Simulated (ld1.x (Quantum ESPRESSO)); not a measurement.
**Building the RRKJ potential for Mo (PBE, scalar-relativistic).**

ld1.x (Quantum ESPRESSO) 7.5 was run on this input:

```
&input
   title='Mo', zed=42., rel=1, dft='PBE', iswitch=3,
   config='[Kr] 4d5 5s1 5p0',
   nld=3, rlderiv=1.95, eminld=-7.0, emaxld=5.0, deld=0.02
 /
 &inputp
   pseudotype=2, tm=.false., lloc=2,
   nlcc=.false.,
   file_pseudopw='Mo.UPF', file_wfcaegen='ae.wfc', file_wfcncgen='nc.wfc', file_beta='beta', file_chi='chi'
 /
3
4S  1  0   2.00   0.00  1.80  1.80  0.0
4P  2  1   6.00   0.00  1.65  1.65  0.0
4D  3  2   5.00   0.00  1.65  1.65  0.0
 &test
   configts(1)='4s2 4p6 4d5 5s1 5p0'
 /
```

Command:

```bash
ld1.x < Mo.in > Mo.out
```

The program printed (shortened: banner, matrices, multipoles, cross overlaps and the repeated all-electron block are left out):

```
Program LD1 v.7.5
     --------------------------- All-electron run ----------------------------

     Mo
     scalar relativistic calculation

     atomic number is 42.00
     dft =PBE   lsd =0 sic =0 latt =0  beta=0.20 tr2=1.0E-14
     Exchange-correlation= PBE
                           (   1   4   3   4   0   0   0)
     mesh =1229 r(mesh) = 100.71859 a.u. xmin = -7.00 dx = 0.01250
     1 Ry =  13.60569312 eV, c = 137.03599908

     n l     nl                  e(Ry)          e(Ha)          e(eV)
     1 0     1S 1( 2.00)     -1456.9408      -728.4704    -19822.6900
     2 0     2S 1( 2.00)      -205.7692      -102.8846     -2799.6323
     2 1     2P 1( 6.00)      -183.9502       -91.9751     -2502.7696
     3 0     3S 1( 2.00)       -35.0245       -17.5123      -476.5332
     3 1     3P 1( 6.00)       -27.8740       -13.9370      -379.2445
     4 0     4S 1( 2.00)        -4.7294        -2.3647       -64.3466
     4 1     4P 1( 6.00)        -2.8286        -1.4143       -38.4852
     3 2     3D 1(10.00)       -16.2417        -8.1208      -220.9794
     4 2     4D 1( 5.00)        -0.2758        -0.1379        -3.7528
     5 0     5S 1( 1.00)        -0.3003        -0.1502        -4.0863
     5 1     5P 1( 0.00)        -0.0767        -0.0383        -1.0434

     final scf error:  3.0E-18 reached in  30 iterations

     Etot =   -8097.243804 Ry,   -4048.621902 Ha, -110168.614337 eV

     Ekin =    8348.961097 Ry,    4174.480548 Ha,  113593.402581 eV
     Encl =  -19514.479581 Ry,   -9757.239791 Ha, -265508.020635 eV
     Eh   =    3315.195666 Ry,    1657.597833 Ha,   45105.534870 eV
     Exc  =    -246.920985 Ry,    -123.460493 Ha,   -3359.531153 eV

     normalization and overlap integrals

     s(1S/1S) =  1.000000  <r> =   0.0352  <r2> =    0.0017  r(max) =   0.0229
     s(2S/2S) =  1.000000  <r> =   0.1537  <r2> =    0.0279  r(max) =   0.1303
     s(2P/2P) =  1.000000  <r> =   0.1340  <r2> =    0.0219  r(max) =   0.1041
     s(3S/3S) =  1.000000  <r> =   0.4289  <r2> =    0.2107  r(max) =   0.3819
     s(3P/3P) =  1.000000  <r> =   0.4306  <r2> =    0.2158  r(max) =   0.3771
     s(4S/4S) =  1.000000  <r> =   1.1075  <r2> =    1.3914  r(max) =   0.9874
     s(4P/4P) =  1.000000  <r> =   1.2378  <r2> =    1.7597  r(max) =   1.0777
     s(3D/3D) =  1.000000  <r> =   0.4153  <r2> =    0.2074  r(max) =   0.3246
     s(4D/4D) =  1.000000  <r> =   1.9997  <r2> =    5.0758  r(max) =   1.3838
     s(5S/5S) =  1.000000  <r> =   3.5954  <r2> =   14.9208  r(max) =   2.9295
     s(5P/5P) =  1.000000  <r> =   5.3883  <r2> =   34.4647  r(max) =   4.1055

     ------------------------ End of All-electron run ------------------------

     --------------------- Generating NC pseudopotential ---------------------

      Generating local pot.: lloc=2, matching radius rcloc =   1.6500

      Wfc   4S  rcut= 1.799  Estimated cut-off energy=       41.67 Ry
      This function has    0 nodes for 0 < r <    1.799

      Wfc   4P  rcut= 1.669  Estimated cut-off energy=       65.11 Ry
      This function has    0 nodes for 0 < r <    1.669

     ------------------- End of pseudopotential generation -------------------

     Computing logarithmic derivative in   1.95150
     Computing logarithmic derivative in   1.95150
     Computing the partial wave expansion
     R is outside the sphere for l=    0 j= 0.00
     R is outside the sphere for l=    1 j= 0.00
       no projector for channel:   2

     ---------------------- Testing the pseudopotential ----------------------

     Mo
     scalar relativistic calculation

     atomic number is 42.00   valence charge is 14.00
     dft =PBE   lsd =0 sic =0 latt =0  beta=0.20 tr2=1.0E-14
     mesh =1229 r(mesh) = 100.71859 xmin = -7.00 dx = 0.01250

     n l     nl             e AE (Ry)        e PS (Ry)    De AE-PS (Ry)
     1 0     4S   1( 2.00)       -4.72938       -4.72938       -0.00000
     2 1     4P   1( 6.00)       -2.82861       -2.82861        0.00000
     3 2     4D   1( 5.00)       -0.27582       -0.27582       -0.00000
     2 0     5S   1( 1.00)       -0.30034       -0.32332        0.02298  !
     3 1     5P   1( 0.00)       -0.07669       -0.07693        0.00024

     eps = 5.8E-15  iter = 16

     Etot =   -8097.243804 Ry,   -4048.621902 Ha, -110168.614337 eV
     Etotps =  -136.613555 Ry,     -68.306777 Ha,   -1858.722100 eV

     Ekin =      44.073349 Ry,      22.036675 Ha,     599.648466 eV
     Encl =    -288.135222 Ry,    -144.067611 Ha,   -3920.279403 eV
     Ehrt =     113.074320 Ry,      56.537160 Ha,    1538.454502 eV
     Ecxc =     -15.293786 Ry,      -7.646893 Ha,    -208.082554 eV
     Epseu=       9.667783 Ry,       4.833892 Ha,     131.536890 eV

     ---------------------- End of pseudopotential test ----------------------
```

Generation and configuration tests took about 1.6 s on one core of a shared server CPU.
